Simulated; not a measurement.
Reaction (cleavage of the Si–Si bond): `O[SiH](O)[SiH](Cl)Cl` + CH₃OH → `CO[SiH](Cl)Cl` + `O[SiH2]O`

Gas-phase electronic energies from the program, PBE0-D4/def2-TZVP geometries. CBS: MP2 limit from def2 TZ/QZ plus the TZ coupled-cluster correction, frozen cores. This one scheme is used for every species. Functionals use def2-TZVPP. B3LYP here is the variant with VWN-RPA as its local correlation; programs differ in this. Each species was taken in one conformer, which may not be the lowest.

```json
{"level": "PBE-D4", "ΔE (kJ/mol)": "-100.5", "difference from CCSD(T)/CBS": "26.3"}
{"level": "r2SCAN-D4", "ΔE (kJ/mol)": "-122.7", "difference from CCSD(T)/CBS": "4.1"}
{"level": "PBE0-D4", "ΔE (kJ/mol)": "-108.4", "difference from CCSD(T)/CBS": "18.4"}
{"level": "ωB97X-V", "ΔE (kJ/mol)": "-124.0", "difference from CCSD(T)/CBS": "2.8"}
{"level": "ωB97M-V", "ΔE (kJ/mol)": "-129.8", "difference from CCSD(T)/CBS": "-3.0"}
{"level": "B2PLYP", "ΔE (kJ/mol)": "-131.7", "difference from CCSD(T)/CBS": "-4.9"}
{"level": "B3LYP", "ΔE (kJ/mol)": "-125.7", "difference from CCSD(T)/CBS": "1.1"}
{"level": "MP2/def2-TZVPP", "ΔE (kJ/mol)": "-137.0", "difference from CCSD(T)/CBS": "-10.2"}
{"level": "MP2/def2-QZVPP", "ΔE (kJ/mol)": "-136.1", "difference from CCSD(T)/CBS": "-9.3"}
{"level": "SCS-MP2/def2-QZVPP", "ΔE (kJ/mol)": "-137.6", "difference from CCSD(T)/CBS": "-10.8"}
{"level": "CCSD(T)/CBS", "ΔE (kJ/mol)": "-126.8", "difference from CCSD(T)/CBS": "0"}
```

Largest T1 diagnostic among the species: 0.011.

In def2-TZVPP, CCSD(T) changes the Hartree–Fock value by +18.1 kJ/mol (the triples alone add +2.4 kJ/mol) and MP2 changes it by +10.5 kJ/mol. From PBE to PBE0 (25 % exact exchange), in def2-TZVPP and without D4, ΔE moves by −7.9 kJ/mol. The D4 term adds +4.1 kJ/mol with B3LYP and +2.5 kJ/mol with PBE0; it sums over pairs of atoms, weighted by their polarisabilities, and B3LYP, whose exchange is more repulsive, gets the larger term.

CCSD(T)/CBS has its own doubt, a few kJ/mol and more with outer-core shells, so smaller differences from it don't rank the levels.

Wall-clock times of runs on species here (6 to 10 atoms): PBE0-D4/def2-TZVPP single point (4 runs), 0.9 to 3.3 s each on 2 to 4 threads, plus one NVIDIA H100 GPU for one of the runs; wB97X-V/def2-TZVPP single point (4 runs), 2.7 to 8 s each on 2 to 4 threads, plus one NVIDIA H100 GPU for one of the runs; CCSD(T)/def2-TZVPP single point (4 runs), 4.1 s to 2.1 min each on 2 to 4 threads, plus one NVIDIA H100 GPU for one of the runs; CCSD(T)/def2-QZVPP single point, 87 s on 2 threads. They ran on AMD EPYC 7R13 or Arm Neoverse V1 (where recorded). Some hosts and some GPUs were shared with other jobs. The program was a development build.
